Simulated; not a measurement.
cis-[MnF2(acac)2]- (C10H14F2MnO4⁻), relaxed as a triplet with UKS PBE-D4/def2-SVP, starting from the PBE-D4/def2-SVP geometry of the charge -1 quintet. Force threshold 0.03 eV/Å.

The charge -1 triplet is spin-contaminated (final ⟨S²⟩ up to 2.19, 2.00 for a pure state). The highest occupied level of the charge -1 triplet lies above zero (up to 0.94 eV). The electron is either unbound and held by the finite basis, or the level is raised by self-interaction error. The name describes the quintet; other states may take another shape. At PBE-D4/def2-SVP a quintet of charge -1 lies 0.34 eV below the triplet, each at its own geometry.

Start:

Cartesian coordinates in Å:
```
Mn -0.6943 0.2453 -1.4333
F -1.5573 1.8153 -1.4333
F -1.1318 -0.1747 -3.1113
O -0.1005 0.6345 0.4596
C -0.8722 0.9795 1.4182
C -0.1978 1.8059 2.5016
C -2.2415 0.6733 1.5343
C -2.9542 -0.1293 0.5920
C -4.4518 -0.3357 0.8088
O -2.4507 -0.6813 -0.4216
H -0.8460 1.9894 3.3806
H 0.7334 1.2974 2.8263
H 0.1090 2.7798 2.0647
H -2.7870 1.0673 2.4046
H -4.8007 -0.0284 1.8148
H -4.7054 -1.4004 0.6312
H -5.0022 0.2560 0.0464
O 1.3313 1.0562 -1.8848
C 2.3889 0.5360 -1.4434
C 3.6240 1.4352 -1.4115
C 2.5214 -0.8028 -0.9685
C 1.4607 -1.7304 -0.9100
C 1.7473 -3.1493 -0.4388
O 0.2410 -1.5143 -1.2135
H 3.4824 2.1981 -0.6165
H 4.5672 0.8875 -1.2158
H 3.7016 1.9843 -2.3716
H 3.5175 -1.1445 -0.6506
H 2.8182 -3.3289 -0.2223
H 1.4011 -3.8684 -1.2097
H 1.1483 -3.3524 0.4735
```

| step | energy (eV) | largest force component (eV/Å) | SCF passes |
| --- | --- | --- | --- |
| 1 | -55491.7331 | 0.695 | 154 |
| 2 | -55491.8899 | 0.813 | 59 |
| 3 | -55492.1071 | 0.337 | 57 |
| 4 (rejected) | -55492.1044 | 0.746 | 50 |
| 5 | -55492.1495 | 0.251 | 50 |
| 6 | -55492.1753 | 0.155 | 51 |
| 7 | -55492.1985 | 0.207 | 54 |
| 8 | -55492.2133 | 0.328 | 51 |
| 9 | -55492.2822 | 0.497 | 72 |
| 10 | -55492.2963 | 0.597 | 37 |
| 11 | -55492.3328 | 0.312 | 43 |
| 12 (rejected) | -55492.3239 | 0.354 | 49 |
| 13 | -55492.3526 | 0.097 | 41 |
| 14 | -55492.3564 | 0.077 | 42 |
| 15 | -55492.3601 | 0.072 | 40 |
| 16 | -55492.3619 | 0.050 | 36 |
| 17 | -55492.3628 | 0.050 | 38 |
| 18 | -55492.3636 | 0.044 | 40 |
| 19 | -55492.3645 | 0.036 | 39 |
| 20 | -55492.3656 | 0.112 | 38 |
| 21 | -55492.3662 | 0.082 | 43 |
| 22 | -55492.3668 | 0.033 | 42 |
| 23 | -55492.3673 | 0.020 | 40 |
| 24 | -55492.3674 | 0.029 | 40 |

Force components are those of the run's own axes.

End:

```tsv
atom	x (Å)	y (Å)	z (Å)
Mn1	-0.449	0.519	-1.060
F2	-1.198	2.110	-1.425
F3	-0.569	-0.091	-2.746
O4	-0.099	1.108	0.774
C5	-0.980	1.190	1.698
C6	-0.509	1.863	2.974
C7	-2.301	0.689	1.614
C8	-2.819	0.025	0.479
C9	-4.226	-0.543	0.518
O10	-2.206	-0.160	-0.631
H11	-1.244	1.787	3.799
H12	0.454	1.413	3.295
H13	-0.304	2.938	2.777
H14	-2.954	0.796	2.492
H15	-4.756	-0.312	1.464
H16	-4.190	-1.646	0.386
H17	-4.810	-0.141	-0.337
O18	1.311	1.187	-1.475
C19	2.378	0.478	-1.526
C20	3.612	1.233	-1.982
C21	2.478	-0.893	-1.198
C22	1.402	-1.663	-0.695
C23	1.617	-3.123	-0.344
O24	0.219	-1.225	-0.481
H25	3.821	2.070	-1.283
H26	4.509	0.587	-2.049
H27	3.417	1.693	-2.974
H28	3.458	-1.381	-1.310
H29	2.681	-3.427	-0.397
H30	1.029	-3.766	-1.034
H31	1.229	-3.319	0.677
```

By distances, no bond broke or formed. The bond that changes most is Mn1–O18, from 2.23 to 1.93 Å (atoms count from 1).

The force fell under the threshold at step 23, but the optimiser went on. No frequencies were taken in this run, so the end may be a saddle point.

Run time 91 s (2 threads of AMD EPYC 7R13 on a shared host and a share (18 GiB) of an NVIDIA H100 80GB HBM3), peak host memory 1.1 GiB.
